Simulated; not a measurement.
The numbers below are computed, except where a source is named.
Correlation energies from several functionals, in hartree. Species: O+ [He] 2s2 2p3; Tl3+ [Xe] 4f14 5d10; Sn4+ [Kr] 4d10. Code: a radial shooting solver on a logarithmic mesh with Libxc functionals. Model: non-relativistic Kohn-Sham, PBE, spin-polarised, spherical densities, point nucleus. Every spin shell is full or empty, so the densities are truly spherical. Functionals are evaluated on that one density, not self-consistently.

functional        O+     Tl3+     Sn4+
PW92        -0.45912  -8.3075  -4.5805
VWN5        -0.46177  -8.3415  -4.6009
PZ          -0.45207  -8.3143  -4.5787
Wigner      -0.27352  -4.2510  -2.4909
Chachiyo    -0.44412  -8.2187  -4.5225
PBEsol      -0.22637  -5.4704  -2.8763
LYP         -0.20730  -4.3066  -2.4023
AM05        -0.40993  -7.8356  -4.2724
SCAN        -0.18931  -4.9034  -2.5180
r2SCAN      -0.19053  -4.9172  -2.5316
B95         -0.20779  -6.0845  -3.1235
Tao-Mo      -0.16149  -4.7870  -2.4625

Timing: 3 timed runs behind this needed 0.11 to 0.3 s of wall time each, on one thread (processor not recorded).
